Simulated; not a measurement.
`C[Se]C(C)=O` and `CC(=O)C#N` differ in one atom or group.

PBE0-D4/def2-TZVP geometries, multiplicity 1. Each molecule was computed in one conformer, which needn't be the lowest.

Scalar relativity is left out up to krypton.

```csv
property,`C[Se]C(C)=O`
HOMO–LUMO gap (B3LYP/def2-TZVPP) / eV,5.86
size of the dipole moment (B3LYP/def2-TZVPP) / D,3.94
HOMO–LUMO gap (PBE/def2-TZVPP) / eV,4.14
HOMO–LUMO gap (PBE0/def2-TZVPP) / eV,6.32
HOMO–LUMO gap (ωB97M-V/def2-TZVPP) / eV,10.71
HOMO energy (ωB97M-V/def2-TZVPP) / eV,-8.98
```

Q: Give the same properties after the change, and the shifts. (Best estimate.)

A: Computed: 
```json
{"property": "HOMO–LUMO gap (B3LYP/def2-TZVPP) / eV", "`CC(=O)C#N`": "5.80", "shift": "-0.06"}
{"property": "size of the dipole moment (B3LYP/def2-TZVPP) / D", "`CC(=O)C#N`": "3.52", "shift": "-0.42"}
{"property": "HOMO–LUMO gap (PBE/def2-TZVPP) / eV", "`CC(=O)C#N`": "3.52", "shift": "-0.62"}
{"property": "HOMO–LUMO gap (PBE0/def2-TZVPP) / eV", "`CC(=O)C#N`": "6.30", "shift": "-0.02"}
{"property": "HOMO–LUMO gap (ωB97M-V/def2-TZVPP) / eV", "`CC(=O)C#N`": "11.08", "shift": "0.37"}
{"property": "HOMO energy (ωB97M-V/def2-TZVPP) / eV", "`CC(=O)C#N`": "-11.26", "shift": "-2.28"}
```

Dipoles are sizes alone; their direction can turn.

B3LYP here is the variant with VWN-RPA as its local correlation; programs differ in this.

Spin–orbit coupling is left out; it splits and shifts lone-pair levels of the heavy atoms by tenths of an eV.

Positive LUMOs are unbound, so they and the gaps depend on the basis.

Wall times of runs on species here (8 to 11 atoms): PBE0-D4/def2-TZVPP single point (2 runs), 2.1 to 3.3 s each on 2 to 4 threads; B97M-V/def2-TZVPP single point, 6 s on 2 threads; PBE0-D4/def2-TZVP relaxation (2 runs), 15 to 25 s each on 2 to 4 threads, plus one NVIDIA H100 GPU for one of the runs; PBE0-D4/def2-TZVP vibrational analysis, 73 s on one NVIDIA H100 GPU, with 2 threads. They ran on AMD EPYC 7R13 or Arm Neoverse V2. The hosts and some GPUs were shared, and the program was a development build.
